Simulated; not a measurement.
Relaxation path of Al(Me)(OiPr) (intended: SMILES [CH3][Al][O]C(C)C) (positions of O6 and C8 exchanged). Calculation: PBE/def2-TZVP, unrestricted as run.

```xyz
16

Al     0.5489     0.1332     1.8691
C     -0.1092     1.4384     3.2992
H     -0.5576     0.9160     4.1472
H     -0.8528     2.1442     2.9195
H      0.7294     2.0252     3.6863
O     -0.5335    -1.7554    -1.3100
C     -0.2867    -0.2735    -1.0443
C      0.0953    -0.0908     0.2932
C      0.7923     0.2816    -1.9704
H     -1.2217     0.2842    -1.2042
H      0.3799    -2.3185    -1.1277
H     -0.8501    -1.9098    -2.3389
H     -1.3076    -2.1271    -0.6417
H      0.9524     1.3369    -1.7614
H      1.7272    -0.2523    -1.8047
H      0.4935     0.1679    -3.0110
```
Charge 0, spin multiplicity 2.

Energy above the end point at the optimiser's evaluations (trial steps that it rejected included):

(evaluation, kcal/mol): (1, 242.38); (4, 168.83); (8, 150.76); (11, 146.05); (15, 129.55); (18, 93.77); (21, 89.23); (25, 88.60); (28, 88.53); (31, 88.46); (35, 88.33); (38, 88.14); (42, 86.79); (45, 84.43); (48, 83.19); (52, 82.52); (55, 82.16); (58, 81.97); (62, 74.34); (65, 58.30); (69, 12.51); (72, 4.50); (75, 0.64); (79, 0.10); (82, 0.03); (85, 0.01); (89, 0.01); (92, 0.01); (96, 0.04); (99, 0.00)

Distances along the way (Å):

```json
[
 {"evaluation": "1", "O6–C7": "1.53", "C8–H12": "3.34", "C8–H13": "2.64", "Al1–C8": "1.66"},
 {"evaluation": "20", "O6–C7": "3.34", "C8–H12": "4.32", "C8–H13": "2.11", "Al1–C8": "1.84"},
 {"evaluation": "40", "O6–C7": "3.60", "C8–H12": "3.72", "C8–H13": "2.11", "Al1–C8": "1.84"},
 {"evaluation": "59", "O6–C7": "4.15", "C8–H12": "3.43", "C8–H13": "2.11", "Al1–C8": "1.83"},
 {"evaluation": "79", "O6–C7": "4.48", "C8–H12": "3.93", "C8–H13": "2.13", "Al1–C8": "1.93"},
 {"evaluation": "99", "O6–C7": "4.49", "C8–H12": "3.94", "C8–H13": "2.13", "Al1–C8": "1.94"}
]
```

Outcome: it rearranges, SMILES CC[CH][Al]([CH3])[OH]; not proven a minimum (small imaginary modes left: 34i cm⁻¹) (C1). On the way the run lingered on a plateau 88.6 kcal/mol above its end. Another start of this set ends 1.34 kcal/mol lower at this level (the intended structure, SMILES [CH3][Al][O]C(C)C; C1). <S²> = 0.75.
